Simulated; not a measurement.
All-electron atom: Ge4+ in [Ne] 3s1 3p6 3d10 4f1 (not the ground configuration). Method: scalar-relativistic Kohn-Sham, r2SCAN, spin-polarised, spherical densities, finite nucleus; open shells are filled with parallel spins first; meta-GGA in the generalised Kohn-Sham scheme; Fermi nuclear charge, rms radius 4.0742 fm; computed with a radial shooting solver on a logarithmic mesh with Libxc functionals.

X-ray form factor f0, the Fourier transform of the density (f0(0) = 28):

| sin(theta)/lambda (1/angstrom) | f0 (electrons) |
|---|---|
| 0.05 | 27.603 |
| 0.1 | 26.663 |
| 0.15 | 25.563 |
| 0.2 | 24.419 |
| 0.25 | 23.183 |
| 0.3 | 21.834 |
| 0.4 | 18.964 |
| 0.5 | 16.190 |
| 0.6 | 13.759 |
| 0.8 | 10.191 |
| 1 | 8.084 |
| 1.25 | 6.641 |
| 1.5 | 5.760 |
| 2 | 4.395 |

Run time: the run behind this took 0.32 s (wall time) on one thread (processor not recorded).
